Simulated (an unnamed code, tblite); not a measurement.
Forces on Cu(AsH3)(OMe) (CH₆AsCuO) at its r2SCAN-D4/def2-SVP geometry. Total charge 0; singlet.

The xTB rows come from tblite.

GFN1-xTB (tblite), largest force 1.38 eV/Å:

```xyz
10
positions Å, forces eV/Å
Cu    0.465   -0.028   -0.212    0.286   -0.017   -0.129
As    2.085    1.112    0.780    1.022    0.677    0.565
H     1.891    2.583    1.082    0.238   -0.778   -0.105
H     3.455    1.239    0.148   -0.695    0.021    0.466
H     2.563    0.718    2.161   -0.160    0.321   -0.742
O    -0.765   -0.965   -1.070    0.024    0.201    0.276
C    -2.106   -1.120   -0.780   -1.306   -0.420   -0.099
H    -2.305   -1.599    0.208    0.182    0.126   -0.263
H    -2.597   -1.772   -1.537    0.139    0.081    0.063
H    -2.686   -0.167   -0.780    0.271   -0.210   -0.032
```

GFN2-xTB (tblite), largest force 0.56 eV/Å:

```
Cu -0.409 -0.288 -0.244
As 0.274 0.183 0.148
H 0.274 -0.423 0.013
H -0.375 0.086 0.380
H 0.007 0.298 -0.410
O -0.183 0.049 0.135
C -0.535 -0.079 0.091
H 0.254 0.149 -0.223
H 0.358 0.181 0.125
H 0.334 -0.156 -0.014
```

r2SCAN-D4/def2-TZVP (unnamed code), largest force 0.89 eV/Å:

```
Cu 0.021 0.035 0.043
As 0.132 0.094 0.084
H -0.007 -0.077 -0.026
H -0.081 -0.019 0.017
H -0.038 0.003 -0.075
O 0.219 -0.026 -0.120
C -0.864 -0.089 0.202
H 0.144 0.142 -0.274
H 0.229 0.172 0.162
H 0.245 -0.237 -0.013
```

Wall time with 10 atoms in the input: r2SCAN-D4/def2-TZVP single point in the unnamed code, 8 s on 4 threads, on Arm Neoverse N1. The hosts were shared, so the times are rough. The unnamed code was a development build.
